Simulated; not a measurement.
Calculated with an electronic-structure code (gas phase, PBE0-D4/def2-TZVP geometries, no zero-point term in ΔE). CBS: MP2 limit from def2 TZ/QZ plus the TZ coupled-cluster correction, frozen cores. Functionals use def2-TZVPP. One conformer a species, not always the lowest.

`CC(=S)[SiH](F)Cl` + `CCF` → `C[C@H](F)[Si@H](F)Cl` + `CC=S`  (formal exchange of groups at the Si–C bond)

Is it downhill or uphill in electronic energy at CCSD(T)/CBS, and by how much? (Estimate.)

The program gave: Uphill: ΔE = +0.25 eV.

What do these levels give: PBE-D4, PBE0-D4, PBE0, MP2/def2-QZVPP, HF/CBS(def2), MP2/CBS(def2)? (Estimate.)

Computed: PBE-D4 0.25, PBE0-D4 0.25, PBE0 0.22, MP2/def2-QZVPP 0.31, HF/CBS(def2) 0.20, MP2/CBS(def2) 0.31 eV.

Largest T1 diagnostic among the species: 0.016.

In def2-TZVPP, CCSD(T) changes the Hartree–Fock value by +0.05 eV (the triples alone add +0.02 eV) and MP2 changes it by +0.11 eV. The D4 term adds +0.04 eV with B3LYP and +0.02 eV with PBE0; it sums over pairs of atoms, weighted by their polarisabilities, and B3LYP, whose exchange is more repulsive, gets the larger term.

B3LYP here is the variant with VWN-RPA as its local correlation; programs differ in this.

Wall times of runs on species here (7 to 11 atoms): PBE-D4/def2-TZVPP single point (4 runs), 1 to 12 s each; CCSD(T)/def2-TZVPP single point (4 runs), 9.5 s to 6.7 min each. They ran on 2 to 4 threads of Arm Neoverse V1 or Arm Neoverse V2 (where recorded). Some hosts were shared, and the program was a development build.
